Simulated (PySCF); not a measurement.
Stepwise substitution at one centre (B CH3-SiH3). All species are isolated molecules in the gas phase. Strings in code marks are SMILES.

The four lowest singlet excitations (Tamm–Dancoff). The numbers are results of PBE-D3(BJ)/def2-TZVP // PBE0-D3(BJ)/def2-TZVP in PySCF, not measurements. Excitations are Tamm–Dancoff values on a coarser integration grid. The basis has no diffuse functions, so Rydberg states are missing or too high.

```json
[
 {"state": "S1", "energy (eV)": "6.11", "wavelength (nm)": "203", "oscillator strength": "0.000"},
 {"state": "S2", "energy (eV)": "6.12", "wavelength (nm)": "203", "oscillator strength": "0.000"},
 {"state": "S3", "energy (eV)": "7.30", "wavelength (nm)": "170", "oscillator strength": "0.063"},
 {"state": "S4", "energy (eV)": "7.30", "wavelength (nm)": "170", "oscillator strength": "0.062"}
]
```

Question: Which member gives these states?
A. `CB([SiH3])[SiH3]`
B. `CB(C)C`
C. `[SiH3]B([SiH3])[SiH3]`
D. `CB(C)[SiH3]`

Answer: B, `CB(C)C`
